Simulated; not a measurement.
Consider the ligand exchange at a B–N bond: `BN(C)CN` + `C[AsH][SiH3]` → `B[As](C)[SiH3]` + `CNCN`.

Computed with an electronic-structure code on PBE0-D4/def2-TZVP structures; ΔE is electronic, products minus reactants. CBS: MP2 limit from def2 TZ/QZ plus the TZ coupled-cluster correction, frozen cores. For As outer-core shells are correlated without core-valence functions, which leaves a few kJ/mol of doubt a bond. Scalar relativity is left out up to krypton. One conformer a species, not always the lowest. Close contacts that the SMILES don't draw, and that count in the energies: H···B 1.36 Å in `B[As](C)[SiH3]`.

```csv
species,MP2/def2-TZVPP energy (Eh)
`BN(C)CN`,-215.54157
`C[AsH][SiH3]`,-2565.68749
`B[As](C)[SiH3]`,-2591.05278
`CNCN`,-190.13526
```

Q: Work out ΔE.

A: ΔE = (-2591.05278) + (-190.13526) − (-215.54157) − (-2565.68749) = 0.04102 Eh = +107.7 kJ/mol. CCSD(T)/CBS gives +112.9 kJ/mol.

Largest T1 diagnostic among the species: 0.012.

The D4 term adds −3.2 kJ/mol with B3LYP and −1.4 kJ/mol with PBE0; it sums over pairs of atoms, weighted by their polarisabilities, and B3LYP, whose exchange is more repulsive, gets the larger term. From PBE to PBE0 (25 % exact exchange), in def2-TZVPP and without D4, ΔE moves by +6.1 kJ/mol.

B3LYP here is the variant with VWN-RPA as its local correlation; programs differ in this.

Wall-clock times of runs on species here (10 to 14 atoms): PBE0-D4/def2-TZVPP single point (4 runs), 1.2 to 3.7 s each; PBE0-D4/def2-TZVP vibrational analysis (2 runs), 80 s to 2.9 min each. They ran on 2 to 4 threads of various AMD EPYC, Arm Neoverse and Intel Xeon processors. The hosts were shared, so the times are rough. The program was a development build.
